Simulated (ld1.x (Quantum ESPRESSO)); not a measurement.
# thorium (Th): variants of one TM potential

Base potential:

- Element: thorium
- Generator: ld1.x (Quantum ESPRESSO) 7.5
- Type: norm-conserving Troullier–Martins (Kleinman–Bylander form)
- Functional: revPBE
- Relativity: scalar-relativistic
- Frozen core: [Xe] 4f14 5d10 6s2
- Valence charge: 10
- Reference configuration: 5f0 6p6 6d3 7s1 7p0
- Partial waves: 6p (bound): rc 2.65 bohr; 6d (bound): rc 4.00 bohr; 5f (bound, empty): rc 1.55 bohr; 7s (bound): rc 2.75 bohr
- Local potential: the s channel
- Core correction: none

All-electron outer shells of the reference configuration (revPBE, scalar-relativistic, ld1.x):

```csv
shell,level (eV),outermost node (bohr),outermost maximum (bohr)
5d,-89.80,0.44,0.83
6s,-44.78,0.81,1.42
6p,-22.37,0.93,1.69
7s,-3.96,1.82,3.58
5f,-2.79,0.46,1.15
6d,-2.47,1.13,2.46
7p,-1.04,2.29,5.14
```

Cutoffs, loose and tight: the cutoffs (Ry, on a coarse ladder) from which the occupation-weighted sum of valence levels, in a spherical-Bessel basis at the reference potential, stays within 10 and 1 mRy of its value at 400 Ry. They do not see the model core or the augmentation charge, which bear on the density cutoff. Test errors are all-electron minus pseudo excitation energies from the reference, over the configurations 5f0 6p6 6d2 7s2 7p0; 5f0 6p6 6d2 7s1 7p0; 5f0 6p6 6d2 7s0 7p0; 5f0 6p6 6d3 7s0 7p0; 5f0 6p6 6d2 7s0 7p2; 5f0 6p6 6d2 7s0 7p1; 5f1 6p6 6d2 7s0 7p0. A dash means not determined; rows that change the core or the reference have their own tests. The largest error is taken over the tests solved by every variant that gives reliable tests at all: 5f0 6p6 6d2 7s0 7p0; 5f0 6p6 6d2 7s0 7p1; 5f0 6p6 6d2 7s0 7p2; 5f0 6p6 6d2 7s1 7p0; 5f0 6p6 6d3 7s0 7p0.

For the base: The cutoffs count occupied waves only; the empty 5f level needs 80 Ry at the loose tolerance.

A true bound ghost makes a file unfit for plane-wave use even where its test errors are small: the radial tests pick states by their node count and pass the ghost by. Where a test does run into it, the solver fails or the error is huge.

Cutoffs are not given where the Bessel-basis levels miss the radial ones by over 6 mRy, ghosts where they miss by over 20 mRy; a channel whose overlap is not positive is not tested.

```tsv
change	outcome	cutoff, loose	cutoff, tight	bound ghosts	largest test error (meV)
base	generated	18 Ry	35 Ry	none	-503
all radii scaled by about 0.79 (s 2.18, p 2.10, d 3.18, f 1.24 bohr)	generated, misses its reference levels by 0.23 eV	–	–	s (extra level of the local part)	-370
all radii scaled by about 0.93 (s 2.54, p 2.46, d 3.70, f 1.44 bohr)	generated	25 Ry	40 Ry	none	-391
```

**Question.** What comes out with this change to the base: all radii scaled by about 1.15 (s 3.16, p 3.04, d 4.60, f 1.78 bohr)?

**Answer.** outcome: generated; cutoff, loose: 12 Ry; cutoff, tight: 18 Ry; bound ghosts: none; largest test error (meV): -686.

**Question.** What comes out with this change to the base: all radii scaled by about 1.28 (s 3.52, p 3.38, d 5.12, f 1.98 bohr)?

**Answer.** outcome: generated; cutoff, loose: 10 Ry; cutoff, tight: 15 Ry; bound ghosts: none; largest test error (meV): -708.

Reading the sweep of the scale of all radii (base = 1) (base included, trends over the rows without a ghost): The loose cutoff falls from 25 Ry at 0.93 to 10 Ry at 1.28. A larger radius leaves more room for a smooth pseudo-wave, so fewer plane waves are needed; a smaller one forces it to follow the all-electron wave where it bends sharply. The median size of the test errors (rows with all tests solved) is not monotonic: lowest 15.0 meV at 1.15, highest 144.4 meV at 0.93. Bound ghosts are found at 0.79.

Run times: 5 timed runs behind this needed 2.8 to 3.7 s of wall time each (median 3 s), on one thread (processor not recorded).
